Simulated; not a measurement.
The numbers below are computed, except where a source is named.
Species: Fl0.375+. Configuration: [Rn] 5f14 6d10 7s(up 1, down 0.625) 7p2 (fractional occupations, a model configuration). Code: a radial shooting solver on a logarithmic mesh with Libxc functionals. Model: scalar-relativistic Kohn-Sham, PBE, spin-polarised, spherical densities, finite nucleus; open shells are filled with parallel spins first (spin-orbit coupling, left out, can overturn this in heavy ions); Fermi nuclear charge, rms radius 6.1 fm (estimated from 0.836 A^(1/3) + 0.57 fm).

Unscreened Slater integrals over Kohn-Sham orbitals (hartree). They are taken over the spin-up orbitals.

integral,value
"F0(7p,7p)",0.27216
"F2(7p,7p)",0.14673
"F0(7p,7s)",0.31844
"G1(7p,7s)",0.15091
"F0(7p,6d)",0.33590
"F2(7p,6d)",0.11035
"G1(7p,6d)",0.050373
"G3(7p,6d)",0.039495
"F0(7p,6p)",0.34651
"F2(7p,6p)",0.075821
"G0(7p,6p)",0.010890
"G2(7p,6p)",0.015173
"F0(7s,7s)",0.41818
"F0(7s,6d)",0.47313
"G2(7s,6d)",0.16129
"F0(7s,6p)",0.50656
"G1(7s,6p)",0.060195
"F0(6d,6d)",0.58465
"F2(6d,6d)",0.31131
"F4(6d,6d)",0.20925
"F0(6d,6p)",0.66752
"F2(6d,6p)",0.33078
"G1(6d,6p)",0.37323
"G3(6d,6p)",0.23596
"F0(6p,6p)",0.81285
"F2(6p,6p)",0.44585

Derived for the open shells (J is the average intra-shell exchange parameter used in DFT+U). 7p: J = F2/5 = 0.02935 hartree.

Timing: the run behind this took 0.37 s of wall time on one thread (processor not recorded).
